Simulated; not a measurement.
Q: The mean radii <r> (bohr) of the occupied orbitals of an atom or ion are listed with their occupations. Calculated with a radial shooting solver on a logarithmic mesh with Libxc functionals: non-relativistic Kohn-Sham, LB94 model potential, spin-polarised, spherical densities, point nucleus.

| orbital | occ. | <r> |
|---|---|---|
| 1s down | 1 | 0.01800 |
| 1s up | 1 | 0.01800 |
| 2s up | 1 | 0.07559 |
| 2s down | 1 | 0.07559 |
| 2p up | 3 | 0.06380 |
| 2p down | 3 | 0.06380 |
| 3s up | 1 | 0.1896 |
| 3s down | 1 | 0.1896 |
| 3p up | 3 | 0.1803 |
| 3p down | 3 | 0.1803 |
| 3d up | 5 | 0.1569 |
| 3d down | 5 | 0.1569 |
| 4s up | 1 | 0.4135 |
| 4s down | 1 | 0.4136 |
| 4p up | 3 | 0.4153 |
| 4p down | 3 | 0.4153 |
| 4d up | 5 | 0.4171 |
| 4d down | 5 | 0.4171 |
| 4f up | 7 | 0.4187 |
| 4f down | 7 | 0.4187 |
| 5s up | 1 | 0.8996 |
| 5s down | 1 | 0.9008 |
| 5p up | 3 | 0.9577 |
| 5p down | 3 | 0.9597 |
| 5d down | 5 | 1.151 |
| 5d up | 5 | 1.145 |
| 6s down | 1 | 2.181 |
| 6s up | 1 | 2.222 |
| 6p up | 3 | 2.645 |

Name the element and its charge. Open shells, if any, are filled with parallel spins first.

A: Z = 84, polonium, charge +1: Po+ in [Hg] 6p3. The 1s radius gives Z: for a bare nucleus <r> = 1.5/Z, 0.01786 bohr for Z = 84, and screening makes it slightly larger (0.01800 here). The occupations add up to 83, and the charge is Z minus that.

The run behind this took 0.21 s of wall time on one thread (processor not recorded).
